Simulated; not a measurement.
Cost and result up the ladder for Ag(pzH)Br (C₃H₄AgBrN₂) (11 atoms). Charge 0, multiplicity 1. Geometry: PBE0-D4/def2-SVP.

```xyz
11

Ag   -0.912    2.336    0.920
Br   -1.772    4.367    1.866
C     0.442    0.244   -1.032
C     0.765   -1.120   -1.129
C     0.312   -1.672    0.055
N    -0.162    0.499    0.126
N    -0.231   -0.667    0.767
H     0.618    1.048   -1.743
H     1.261   -1.631   -1.950
H     0.338   -2.690    0.436
H    -0.659   -0.713    1.684
```

The program on 4 threads of Arm Neoverse V1 on a shared host. Times are rough, and most runs start from the orbitals of an earlier one. PBE0-D4/def2-TZVP serves as the yardstick here, not as an exact answer. Differences are given only for rows in sets of like size (and for xTB, whose basis is part of the method), since another set adds its own error. Binding counts from free atoms at the same level (Ag doublet, Br doublet, C triplet, N quartet, H doublet; other spins of the atoms weren't run), without zero-point energy or a counterpoise term.

In the def2 sets Ag takes a core potential; there is no spin–orbit coupling. Correlated methods freeze 14 core orbitals; core or outer-core shells of Ag, Br are correlated, in sets that lack core-valence functions. No other spin state of charge 0 was run. Another isomer (singlet) lies 0.22 eV lower at PBE0-D4/def2-TZVP; other spin states weren't run for this one.

Correlated methods converge slowly with the basis.

```csv
level,functions,wall time,binding energy per atom (eV),difference from PBE0-D4/def2-TZVP (eV),remarks
PBE-D4/def2-SVP,153,2.9 s,4.36,–,–
PBE0-D4/def2-SVP,153,4.7 s,4.22,–,–
revPBE-D4/def2-TZVP,267,5.5 s,4.15,0.00,–
PBE-D4/def2-TZVP (with forces),267,6 s,4.29,0.14,–
HF/def2-TZVP,267,9 s,2.72,-1.44,–
PBE0-D4/def2-TZVP,267,9.5 s,4.16,0.00,–
MP2/def2-TZVP,267,10 s,4.08,-0.08,test for broken spin undecided
r2SCAN-D4/def2-TZVP,267,11 s,4.13,-0.03,–
B97M-V/def2-TZVP,267,22 s,4.09,-0.07,–
```
